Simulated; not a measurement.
Geometry (Å), basis def2-TZVPD:
```xyz
2

As     0.00000     0.00000    -0.04516
H      0.00000     0.00000     1.49035
```

Output of a run of the program:

```
WARN dft: RAYON_NUM_THREADS=1 ignored (pool sized by the plan → 1); use --threads N
Functional definition: B2GP-PLYP
integrals: 0.02 GiB planned
415 factors; integrals over basis functions are off by at most 1.3e-3 eV
mean field: 0.19 GiB planned
mean field evaluation 1: about -60839.5297 eV, gradient 4.3e0 eV
mean field evaluation 2: about -60839.5339 eV, gradient 4.3e0 eV
mean field evaluation 4: about -60839.6938 eV, gradient 9.3e-1 eV
mean field evaluation 8: about -60839.6987 eV, gradient 7.5e-3 eV
mean field evaluation 16: about -60839.6987 eV, gradient 1.2e-5 eV
mean field -60839.69871459 eV, -2235.8176891321 hartree, gradient 1.7e-6 eV, S^2 2.009687; 0 other end points of the search recorded, 0 dependent functions left out
14 core orbitals not correlated
reference -60839.69879204 eV, -2235.8176919785 hartree; 4, 2 occupied and 45, 47 virtual orbitals, 415 factors
second order -3.01407992 eV of doubles, -0.00000000 eV of singles
Total energy: -60840.78386081 eV, -2235.8575675204 hartree
```

**Question.** Write an input that produces this run.

**Answer.** Several could match; the one computed here: 
Input:
```yaml
crystal:
  periodic: [false, false, false]
  atoms:
    - {symbol: As, position_ang: [-0.00000000, -0.00000000, -0.04516217]}
    - {symbol: H, position_ang: [0.00000000, 0.00000000, 1.49035146]}
basis:
  gaussian:
    orbitals: def2-TZVPD
hamiltonian:
  xc: {name: B2GP-PLYP}
magnetization: {spin_polarized: true, initial_magnetization: 2}
correlation: {electrons: outside_noble_gas}
```
